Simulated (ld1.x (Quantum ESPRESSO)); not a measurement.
**Configuration tests for Ce (Z = 58) (PAW)**

```
Element                 : Ce (Z = 58)
Generator               : ld1.x (Quantum ESPRESSO) 7.5
Type                    : PAW
Functional              : PW91
Relativity              : scalar-relativistic
Frozen core             : [Kr] 4d10
Valence charge          : 12
Reference configuration : 4f1 5s2 5p6 5d1 6s1.5 6p0 (charge +0.5)
Partial waves           : 5s (bound): rcut 2.20, rcutus 3.00 bohr; 6s (bound): rcut 2.20, rcutus 3.00 bohr; 5p (bound): rcut 2.90, rcutus 3.15 bohr; 6p (bound, empty): rcut 2.90, rcutus 3.15 bohr; 5d (bound): rcut 2.75, rcutus 2.95 bohr; 5d channel at 3.05 Ry: rcut 2.75, rcutus 2.95 bohr; 4f (bound): rcut 1.10, rcutus 1.40 bohr; 4f channel at 0.05 Ry: rcut 1.10, rcutus 1.40 bohr
Local potential         : all-electron potential smoothed inside 2.85 bohr (lloc = -1)
Core correction         : Bessel-smoothed model core inside 1.35 bohr
Augmentation charge     : PSQ, inside the norm-conserving radii
```

Energies are relative to the spin-unpolarised reference configuration 4f1 5s2 5p6 5d1 6s1.5 6p0; without spin polarisation the order of configurations can differ from experiment. Not all tests gave a result: test run stopped at test 4 of 7 (negative rho).

Its overlap operator is not positive definite in a basis up to 400 Ry (lowest eigenvalue p -2.63), so the file is unfit for use: the generalised eigenproblem breaks down once the basis is large enough, and its test numbers describe a broken file.

| valence configuration | charge | ΔE all-electron (eV) | error AE − PS (meV) |
| --- | --- | --- | --- |
| 4f1 5s2 5p6 5d1 6s2 6p0 | 0 | -2.462 | +0.4 |
| 4f1 5s2 5p6 5d1 6s1 6p0 | +1 | 3.650 | -0.7 |
| 4f1 5s2 5p6 5d1 6s0 6p0 | +2 | 14.757 | -3.4 |

Levels in the configuration 4f1 5s2 5p6 5d1 6s0 6p0:

| level | all-electron (eV) | pseudo (eV) |
| --- | --- | --- |
| 4f | -18.275 | -18.332 |
| 5s | -53.459 | -53.490 |
| 5p | -36.000 | -36.018 |
| 5d | -14.905 | -14.917 |

The ghost test of this file was not conclusive.

The calculation behind this needed 5 s on one thread (processor not recorded).
